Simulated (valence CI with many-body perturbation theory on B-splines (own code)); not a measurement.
# Energy levels of Cn⁴⁰⁺

Level of theory: configuration interaction combined with many-body perturbation theory (CI+MBPT): four valence electrons over a frozen Dirac-Fock core [Xe] 4f14, a basis of 7 s, 7 p, 8 d, 6 f, 4 g, 1 h functions for each j, with the one-electron correlation potential Σ1, the two-electron term Σ2, the three-electron term Σ3, Breit, model QED; selected CI, second order for the rest, scaled by the run's own slope (own B-spline code, finite nucleus).

The last digits are not significant, and no measured levels were compared; by estimate large intervals hold to a few tenths of a per cent, small ones and those within an open d or f shell to about a per cent. Excitations out of the core, of the other parity, are not computed and may begin above about 132 eV (a cautious bound); beyond it only levels of the ground parity were kept, without lifetimes. The start configuration was taken from a lighter ion of the sequence.

Levels 1 to 34 of 34, with energies above the lowest level, (5d3/2^4) J=0. "Leading %" is the weight of the configuration and term that name the level; weights of strongly mixed levels are sums over their largest components and can fall short. In the jj column 3d3/2^4 stands for four electrons in 3d with j = 3/2.

| No. | Configuration | Term | J | E (cm⁻¹) | Leading % | Leading jj | Second component |
| --- | --- | --- | --- | --- | --- | --- | --- |
| 1 | 5d4 | 3P | 0 | 0 | 61 | 5d3/2^4 (99 %) | 23 % 5d4 5D |
| 2 | 5d4 | 5D | 1 | 298530 | 54 | 5d3/2^3 5d5/2 (99 %) | 46 % 5d4 3P |
| 3 | 5d4 | 3F | 4 | 332980 | 27 | 5d3/2^3 5d5/2 (99 %) | 26 % 5d4 1G |
| 4 | 5d4 | 5D | 2 | 340510 | 24 | 5d3/2^3 5d5/2 (98 %) | 21 % 5d4 1D |
| 5 | 5d4 | 3F | 3 | 348150 | 32 | 5d3/2^3 5d5/2 (99 %) | 20 % 5d4 3G |
| 6 | 5d4 | 5D | 2 | 619290 | 60 | 5d3/2^2 5d5/2^2 (99 %) | 14 % 5d4 3P |
| 7 | 5d4 | 5D | 0 | 620940 | 68 | 5d3/2^2 5d5/2^2 (99 %) | 24 % 5d4 1S |
| 8 | 5d4 | 3H | 4 | 631120 | 40 | 5d3/2^2 5d5/2^2 (99 %) | 32 % 5d4 5D |
| 9 | 5d4 | 5D | 3 | 633840 | 48 | 5d3/2^2 5d5/2^2 (98 %) | 27 % 5d4 3G |
| 10 | 5d4 | 3H | 5 | 646020 | 65 | 5d3/2^2 5d5/2^2 (100 %) | 34 % 5d4 3G |
| 11 | 5d4 | 1I | 6 | 656440 | 56 | 5d3/2^2 5d5/2^2 (100 %) | 44 % 5d4 3H |
| 12 | 5d4 | 3D | 1 | 657280 | 46 | 5d3/2^2 5d5/2^2 (99 %) | 38 % 5d4 3P |
| 13 | 5d4 | 3F | 3 | 664260 | 45 | 5d3/2^2 5d5/2^2 (99 %) | 24 % 5d4 3G |
| 14 | 5d4 | 3G | 4 | 669480 | 50 | 5d3/2^2 5d5/2^2 (99 %) | 41 % 5d4 1G |
| 15 | 5d4 | 3F | 2 | 671870 | 34 | 5d3/2^2 5d5/2^2 (99 %) | 29 % 5d4 3P |
| 16 | 5d4 | 3F | 2 | 704300 | 54 | 5d3/2^2 5d5/2^2 (99 %) | 28 % 5d4 3P |
| 17 | 5d4 | 3F | 4 | 716810 | 64 | 5d3/2^2 5d5/2^2 (99 %) | 31 % 5d4 1G |
| 18 | 5d4 | 1D | 2 | 750140 | 52 | 5d3/2^2 5d5/2^2 (98 %) | 23 % 5d4 3P |
| 19 | 5d4 | 1S | 0 | 794760 | 57 | 5d3/2^2 5d5/2^2 (97 %) | 42 % 5d4 3P |
| 20 | 5d4 | 5D | 4 | 953590 | 43 | 5d3/2 5d5/2^3 (99 %) | 23 % 5d4 3H |
| 21 | 5d4 | 3F | 3 | 955350 | 38 | 5d3/2 5d5/2^3 (99 %) | 37 % 5d4 5D |
| 22 | 5d4 | 3D | 1 | 968200 | 42 | 5d3/2 5d5/2^3 (99 %) | 30 % 5d4 3P |
| 23 | 5d4 | 3G | 5 | 975450 | 65 | 5d3/2 5d5/2^3 (100 %) | 34 % 5d4 3H |
| 24 | 5d4 | 3H | 6 | 978520 | 56 | 5d3/2 5d5/2^3 (100 %) | 44 % 5d4 1I |
| 25 | 5d4 | 3F | 2 | 993480 | 45 | 5d3/2 5d5/2^3 (99 %) | 35 % 5d4 3P |
| 26 | 5d4 | 3D | 3 | 999320 | 36 | 5d3/2 5d5/2^3 (99 %) | 28 % 5d4 1F |
| 27 | 5d4 | 1S | 0 | 1016600 | 65 | 5d3/2 5d5/2^3 (96 %) | 30 % 5d4 3P |
| 28 | 5d4 | 3P | 1 | 1034100 | 85 | 5d3/2 5d5/2^3 (99 %) | 11 % 5d4 3D |
| 29 | 5d4 | 3F | 3 | 1036400 | 62 | 5d3/2 5d5/2^3 (100 %) | 34 % 5d4 1F |
| 30 | 5d4 | 1G | 4 | 1039100 | 60 | 5d3/2 5d5/2^3 (99 %) | 25 % 5d4 3F |
| 31 | 5d4 | 1D | 2 | 1045200 | 51 | 5d3/2 5d5/2^3 (97 %) | 27 % 5d4 3P |
| 32 | 5d4 | 3F | 4 | 1303900 | 45 | 5d5/2^4 (99 %) | 20 % 5d4 1G |
| 33 | 5d4 | 1D | 2 | 1325800 | 28 | 5d5/2^4 (98 %) | 27 % 5d4 3P |
| 34 | 5d4 | 3P | 0 | 1386300 | 58 | 5d5/2^4 (98 %) | 38 % 5d4 1S |

The ionisation energy to 5d3 2D_3/2 of the next ion comes out as 1492.3 eV. All 34 levels together are meant to be complete up to 1062600 cm⁻¹.

Run time: the run behind this needed 77 s on one thread of Intel Xeon at 2.3 GHz. The host was shared with other jobs, which can slow a run.
